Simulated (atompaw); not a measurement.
u(r) = r·R(r): atom against pseudo-atom (Bk (Z = 97))

Columns: radius, all-electron u(r) and pseudo u(r) of the 6p shell (level -23.59 eV) of berkelium in the configuration [Xe] 4f14 5d10 5f9 6s2 6p6 6d0.5 7s1.5 7p0; PBE, scalar-relativistic, PAW (atompaw) scheme, atompaw 4.2.0.5.

```tsv
r (bohr)	all-electron	pseudo
0.115	-0.2112	0.0109
0.231	0.3114	0.0432
0.346	0.0546	0.0946
0.462	-0.3679	0.1631
0.577	-0.4674	0.2436
0.692	-0.2879	0.3321
0.808	0.0140	0.4245
0.923	0.3152	0.5142
1.038	0.5616	0.5971
1.154	0.7382	0.6697
1.269	0.8458	0.7269
1.385	0.8980	0.7674
1.500	0.9072	0.7890
1.615	0.8861	0.7921
1.731	0.8443	0.7775
1.846	0.7903	0.7476
1.962	0.7289	0.7050
2.077	0.6655	0.6540
2.192	0.6025	0.5980
2.308	0.5412	0.5399
2.423	0.4838	0.4836
2.538	0.4306	0.4306
2.654	0.3813	0.3813
2.769	0.3370	0.3370
2.885	0.2967	0.2967
3.000	0.2610	0.2610
```

(1) How many radial nodes do the two functions have?

(2) At about which radius was the pseudo-wave matched?

(3) Is the pseudo-wave norm-conserving?

## Answers

(1) The all-electron 6p function has n − l − 1 = 4 (the table is too coarse to show those close to the nucleus); the pseudo-wave has 0, since the states of the same l below it are removed with the core.

(2) 2.65 bohr. The columns agree to 0.0005 from 2.42 bohr on; several derivatives are matched, so the curves merge somewhat inside the radius.

(3) No, it belongs to a PAW set: the norm inside the radius is not constrained, and the difference is carried by the augmentation charge.

Run time: the atompaw run behind this needed 24 s (wall time) on one thread (processor not recorded).
